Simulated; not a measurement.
All-electron atom: the fermium ion Fm5+ in [Rn] 5f9.

All-electron calculation, scalar-relativistic Kohn-Sham, SCAN, spin-polarised, spherical densities, finite nucleus; open shells are filled with parallel spins first (spin-orbit coupling, left out, can overturn this in heavy ions); meta-GGA in the generalised Kohn-Sham scheme; Fermi nuclear charge, rms radius 5.89 fm (estimated from 0.836 A^(1/3) + 0.57 fm). Program: a radial shooting solver on a logarithmic mesh with Libxc functionals.

Energy parts (Ry):
total: -69385.0202
kinetic: 84786.0436
electron-nucleus: -178117.9119
Hartree: 25045.6743
exchange-correlation: -1098.8262

Orbitals (lengths in bohr, moments of r in powers of bohr; <r^-3> diverges for s and p1/2; r(max) is where P^2 peaks):
orbital  occ.  eigenvalue (Ry)      <r>  <r^-3>   <1/r>    r(max)
1s down     1        -10493.64  0.01200       -   143.7  0.006917
1s up       1        -10493.64  0.01200       -   143.7  0.006917
2s up       1        -2034.783  0.05030       -   33.98   0.04222
2s down     1        -2034.778  0.05030       -   33.98   0.04222
2p up       3        -1636.243  0.04810   68380   26.92   0.03707
2p down     3        -1636.239  0.04810   68380   26.92   0.03707
3s up       1        -532.1581   0.1300       -   12.41    0.1202
3s down     1        -532.1066   0.1300       -   12.41    0.1202
3p up       3        -423.2768   0.1363   17160   10.46    0.1252
3p down     3        -423.2163   0.1363   17160   10.46    0.1251
3d up       5        -340.4447   0.1247    1748   9.589    0.1030
3d down     5        -340.3891   0.1247    1749   9.589    0.1030
4s up       1        -146.2813   0.2792       -   5.434    0.2669
4s down     1        -146.2390   0.2793       -   5.433    0.2669
4p up       3        -110.7402   0.3044    4718   4.673    0.2891
4p down     3        -110.7033   0.3043    4717   4.672    0.2891
4d up       5        -79.03331   0.3147   446.1   4.211    0.2917
4d down     5        -78.98752   0.3147   446.1   4.211    0.2917
4f up       7        -47.08508   0.3047   102.7   3.869    0.2498
4f down     7        -47.01113   0.3046   102.7   3.869    0.2499
5s up       1        -37.59131   0.5675       -   2.505    0.5434
5s down     1        -37.36636   0.5664       -   2.513    0.5428
5p up       3        -26.23461   0.6413    1211   2.138    0.6089
5p down     3        -25.95551   0.6407    1219   2.143    0.6073
5d up       5        -15.30779   0.7356   98.15   1.810    0.6761
5d down     5        -15.00897   0.7368   98.33   1.809    0.6742
6s up       1         -9.01043    1.210       -   1.100     1.124
6s down     1         -8.93314    1.219       -   1.090     1.124
6p up       3         -6.16483    1.466   214.7  0.8798     1.336
6p down     3         -6.08918    1.470   214.9  0.8784     1.346
5f up       7         -5.22821   0.9860   13.52   1.323    0.8055
5f down     2         -4.94772   0.9981   13.30   1.311    0.8104

The highest occupied level is 5f down at -67.317 eV. Spin moment in Bohr magnetons: 5. Summed over all electrons, <r^2> = 41.51 bohr^2, which gives a Langevin (diamagnetic) susceptibility term of -32.9 x 10^-6 cm^3/mol. The electron density at the nucleus is 1.368e+07 e/bohr^3 (large components only). The density falls to 0.001 e/bohr^3 at r = 3.03 bohr.

Timing: the calculation behind this needed 0.34 s of wall time on one thread (processor not recorded).
